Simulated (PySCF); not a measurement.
Problem. Write Cartesian coordinates for `FC1(F)C=COC=C1` as optimised with GFN2-xTB.

Solution. 
```xyz
12
C5H4F2O angstrom
F     -0.698   -1.969   -0.863
C     -0.447   -1.023    0.111
F     -0.884   -1.651    1.262
C      1.011   -0.727    0.196
C      1.467    0.514    0.051
O      0.698    1.598   -0.181
C     -0.632    1.396   -0.268
C     -1.235    0.216   -0.143
H      1.673   -1.556    0.379
H      2.514    0.772    0.106
H     -1.165    2.317   -0.454
H     -2.303    0.114   -0.221
```

Any rigid rotation of these coordinates is as good. Atoms count from 1 in this order. The C–C distances run from 1.330 Å (C7=C8, drawn double) to 1.490 Å (C2–C4, drawn single), a spread of 0.160 Å. The 6-membered ring C2–C4–C5–O6–C7–C8 has internal angles of 111.2° to 125.0°; it is planar, 0.00 Å rms from its mean plane, widest ring torsion 0°.

Bonds between heavy atoms (Å): F1–C2 1.382, C2–F3 1.382, C2–C4 1.490, C4=C5 1.331, C5–O6 1.349, O6–C7 1.349, C7=C8 1.330, C2–C8 1.490.

The geometry is computed with GFN2-xTB (gas phase).

Point group: C2v (every atom within 0.08 Å of its image). No frequency check.

Run time: the B3LYP/pcJ-1 indirect spin-spin coupling run behind this (12 atoms in its input) took 51 s of wall time on one thread of Arm Neoverse V1, with a peak memory of 1 GiB. The host was shared, so the time is rough.
